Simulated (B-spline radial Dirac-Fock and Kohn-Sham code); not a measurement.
## How the binding energies of Cf⁸⁵⁺ add up

System: the Cf⁸⁵⁺ ion in the configuration 1s2 2s2 2p6 3s2 3p1; nuclear rms radius 5.8435 fm (A = 251).

Level of theory: Dirac-Fock ΔSCF + Breit + QED; a B-spline atomic structure program. The model has no electron correlation. Energies are counted from the vacuum level.

All terms are in eV, carry their sign (relaxation lowers the binding energy) and add up to the binding energy; ⟨r⟩ is the mean radius of the orbital in the initial state.

```
  subshell  −ε (Koopmans)  relaxation    Gaunt  retardation  self-energy  vacuum polarisation  binding energy  ⟨r⟩ (bohr)
    K (1s)       144775.3      -35.11  -637.83        56.30      -445.42               122.43               ?       0.012
   L1 (2s)        34560.4       -5.54   -78.03         5.65       -78.44                20.94         34425.0       0.051
L2 (2p1/2)        33756.4       -8.84  -131.31         9.70       -10.37                 3.23         33618.9       0.041
L3 (2p3/2)        28349.4       -5.33   -76.61        19.02        -8.21                -0.48         28277.8       0.051
   M1 (3s)        13943.2       -0.47   -20.93         2.33       -21.31                 5.69         13908.5       0.125
 M2,3 (3p)        12706.4       -0.44   -24.41         5.20        -3.24                 0.26         12683.8       0.132
```

Task: Which binding energy belongs in the row of K (1s)?

Result: 143835.6 eV, the sum of the terms in that row (to rounding).

For the deepest level, K (1s), the Breit terms make up -0.404 % of the binding energy, QED -0.225 % and orbital relaxation -0.024 %.

Spin-orbit splittings: 2p 5341.1 eV.

Going to the tabulated ground configuration of the next ion removes an electron from M2,3 (3p), computed at 12683.8 eV. NIST lists 13660 ± 220 eV as the ionisation energy of this species (theoretical), +976.21 eV from the computed value. Where a p, d or f shell is open in either ion the computed value averages over both j values and all terms, while the table refers to the lowest levels; that difference holds spin-orbit splitting (largest in heavy or highly charged ions), term energies where several electrons share open shells, and correlation, and it can reach 10 % or more.
